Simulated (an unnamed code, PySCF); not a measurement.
Reaction (SMILES): [F][Na] → [F][Na] as doublet, charge -1 (an electron is taken up)

Wanted: adiabatic electron affinity (0 K, with zero-point energies), in eV. Positive where the reaction releases energy. Set-up: no spin-orbit coupling; UHF or UKS for open shells; non-relativistic. First-principles rows: single points at B3LYP-D3(BJ) geometries (unnamed code), with unscaled harmonic terms from B3LYP/6-31G* at its own minima. The spin state of an ion or metal species was assumed, not searched.

| species | coefficient | E at BP86/def2-SVP (PySCF), Eh | E at wB97X-V/def2-TZVPD (unnamed code), Eh | zero-point energy, kcal/mol |
|---|---|---|---|---|
| [F][Na] | +1 | -262.02913 | -262.15315 | 0.81 |
| [F][Na] as doublet, charge -1 | -1 | -262.04317 | -262.17056 | 0.68 |

 1 Eh = 27.2114 eV and 1 eV = 23.0605 kcal/mol.

Work the quantity out at each level.


- BP86/def2-SVP: the sum of coefficient times E is 0.01404 Eh, or 0.382 eV; the thermal terms add 0.006. Result: 0.39 eV.
- wB97X-V/def2-TZVPD: the sum of coefficient times E is 0.01741 Eh, or 0.474 eV; the thermal terms add 0.006. Result: 0.48 eV.
